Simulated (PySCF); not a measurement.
H₂OSZn (SMILES [OH][Zn][SH]), singlet, geometry from GFN2-xTB (such geometries of metal compounds can be far from the true shape); PBE/6-31G, IEF-PCM(dichloromethane) (PySCF).

Input for PySCF:
```python
from pyscf import gto, scf, dft, solvent

mol = gto.Mole()
mol.atom = '''
    Zn    0.272332   -0.331488    0.202186
    O     1.348259   -1.282831   -0.747250
    H     1.939243   -1.972279   -0.454418
    S    -1.207238    1.296560   -0.052590
    H    -1.579473    1.434602    1.208279
'''
mol.basis = '6-31g'
mol.charge = 0
mol.spin = 0
mol.verbose = 4
mol.build()

mf = dft.RKS(mol)
mf.xc = 'pbe'
mf = mf.PCM()
mf.with_solvent.method = 'IEF-PCM'
mf.with_solvent.eps = 8.93
mf.with_solvent.lebedev_order = 41
mf.kernel()
```

The log (banner, timings and long lists left out):

```
PySCF version 2.14.0

[INPUT] verbose = 4
[INPUT] num. atoms = 5
[INPUT] num. electrons = 56
[INPUT] charge = 0
[INPUT] spin (= nelec alpha-beta = 2S) = 0
[INPUT] symmetry False subgroup None
[INPUT] Mole.unit = angstrom
[INPUT] Symbol           X                Y                Z      unit          X                Y                Z       unit  Magmom
[INPUT]  1 Zn     0.272332000000  -0.331488000000   0.202186000000 AA    0.514632894955  -0.626421533580   0.382076166221 Bohr   0.0
[INPUT]  2 O      1.348259000000  -1.282831000000  -0.747250000000 AA    2.547840254980  -2.424199254102  -1.412097846581 Bohr   0.0
[INPUT]  3 H      1.939243000000  -1.972279000000  -0.454418000000 AA    3.664638158980  -3.727067151231  -0.858725566073 Bohr   0.0
[INPUT]  4 S     -1.207238000000   1.296560000000  -0.052590000000 AA   -2.281349187168   2.450143304066  -0.099380696891 Bohr   0.0
[INPUT]  5 H     -1.579473000000   1.434602000000   1.208279000000 AA   -2.984771391145   2.711004877753   2.283316392063 Bohr   0.0

nuclear repulsion = 232.847724447292
number of shells = 27
number of NR pGTOs = 166
number of NR cGTOs = 53
basis = 6-31g
ecp = {}

******** <class 'pyscf.solvent._attach_solvent.PCMRKS'> ********
method = PCMRKS
initial guess = minao
damping factor = 0
level_shift factor = 0
DIIS = <class 'pyscf.scf.diis.CDIIS'>
diis_start_cycle = 1
diis_space = 8
diis_damp = 0
SCF conv_tol = 1e-09
SCF conv_tol_grad = None
SCF max_cycles = 50
direct_scf = True
direct_scf_tol = 1e-13
XC library pyscf.dft.libxc version 7.1.2
    S. Lehtola, C. Steigemann, M. J. T. Oliveira, and M. A. L. Marques,  SoftwareX 7, 1–5 (2018)
XC functionals = pbe
    J. P. Perdew, K. Burke, and M. Ernzerhof,  Phys. Rev. Lett. 77, 3865 (1996)
    J. P. Perdew, K. Burke, and M. Ernzerhof,  Phys. Rev. Lett. 78, 1396 (1997)
    J. P. Perdew, K. Burke, and M. Ernzerhof,  Phys. Rev. Lett. 77, 3865 (1996)
    J. P. Perdew, K. Burke, and M. Ernzerhof,  Phys. Rev. Lett. 78, 1396 (1997)
radial grids:
    Treutler-Ahlrichs [JCP 102, 346 (1995); DOI:10.1063/1.469408] (M4) radial grids

becke partition: Becke, JCP 88, 2547 (1988); DOI:10.1063/1.454033
pruning grids: <function nwchem_prune>
grids dens level: 3
symmetrized grids: False
atomic radii adjust function: <function treutler_atomic_radii_adjust>
small_rho_cutoff = 0
******** <class 'pyscf.solvent.pcm.PCM'> (In testing) ********

WARN: PCM is an experimental feature. It is still in testing.
Features and APIs may be changed in the future.

lebedev_order = 41 (590 grids per sphere)
eps = 8.93
frozen = False
Set gradient conv threshold to 3.16228e-05
Initial guess from minao.
tot grids = 73224
PCM E_diel = -0.00380351165247236
Solvent Energy = -0.00380351165247236
init E= -2252.93345103805
  HOMO = -0.253766923190919  LUMO = -0.0719082257483792  gap/eV = 4.94863
PCM E_diel = -0.0640746882016976
Solvent Energy = -0.0640746882016976
cycle= 1 E= -2252.9450771385  delta_E= -0.0116  |g|=    1  |ddm|= 2.17
  HOMO = -0.0408097790662301  LUMO = 0.0127965091113995  gap/eV = 1.45870
PCM E_diel = -0.204995475569673
Solvent Energy = -0.204995475569673
cycle= 2 E= -2250.77866899518  delta_E= 2.17  |g|= 2.91  |ddm|= 2.75
  HOMO = -0.168514744700913  LUMO = -0.0605725360189497  gap/eV = 2.93726
PCM E_diel = -0.0301441476727013
Solvent Energy = -0.0301441476727013
cycle= 3 E= -2253.0888926095  delta_E= -2.31  |g|= 0.478  |ddm|= 2.38
  HOMO = -0.214665447597022  LUMO = -0.0582062178624669  gap/eV = 4.25747
PCM E_diel = -0.0392162656196082
Solvent Energy = -0.0392162656196082
cycle= 4 E= -2253.13994889005  delta_E= -0.0511  |g|= 0.243  |ddm|= 0.718
  HOMO = -0.209055408426235  LUMO = -0.0592354393833912  gap/eV = 4.07681
PCM E_diel = -0.0350659950871608
Solvent Energy = -0.0350659950871608
cycle= 5 E= -2253.14924703585  delta_E= -0.0093  |g|= 0.0626  |ddm|= 0.186
  HOMO = -0.202704825921164  LUMO = -0.0568185983748943  gap/eV = 3.96977
PCM E_diel = -0.0332508164183024
Solvent Energy = -0.0332508164183024
cycle= 6 E= -2253.15021323715  delta_E= -0.000966  |g|= 0.015  |ddm|= 0.0826
  HOMO = -0.203761629720014  LUMO = -0.0574435216949776  gap/eV = 3.98152
PCM E_diel = -0.0335934875065396
Solvent Energy = -0.0335934875065396
cycle= 7 E= -2253.150261619  delta_E= -4.84e-05  |g|= 0.00142  |ddm|= 0.0139
  HOMO = -0.203814877597559  LUMO = -0.0574621718829436  gap/eV = 3.98246
PCM E_diel = -0.0336063954089028
Solvent Energy = -0.0336063954089028
cycle= 8 E= -2253.15026204382  delta_E= -4.25e-07  |g|= 0.000291  |ddm|= 0.00125
  HOMO = -0.203814543647039  LUMO = -0.0574546354044339  gap/eV = 3.98266
PCM E_diel = -0.0336125724338744
Solvent Energy = -0.0336125724338744
cycle= 9 E= -2253.15026206184  delta_E= -1.8e-08  |g|= 6.09e-05  |ddm|= 0.000257
  HOMO = -0.20381690039255  LUMO = -0.0574535230854401  gap/eV = 3.98275
PCM E_diel = -0.0336140716523712
Solvent Energy = -0.0336140716523712
cycle= 10 E= -2253.15026206262  delta_E= -7.86e-10  |g|= 1.12e-05  |ddm|= 6.45e-05
  HOMO = -0.203816463455188  LUMO = -0.0574544720513583  gap/eV = 3.98271
PCM E_diel = -0.0336136931511179
Solvent Energy = -0.0336136931511179
Extra cycle  E= -2253.15026206257  delta_E= 5.78e-11  |g|= 2.33e-05  |ddm|= 3.61e-05
converged SCF energy = -2253.15026206257
```
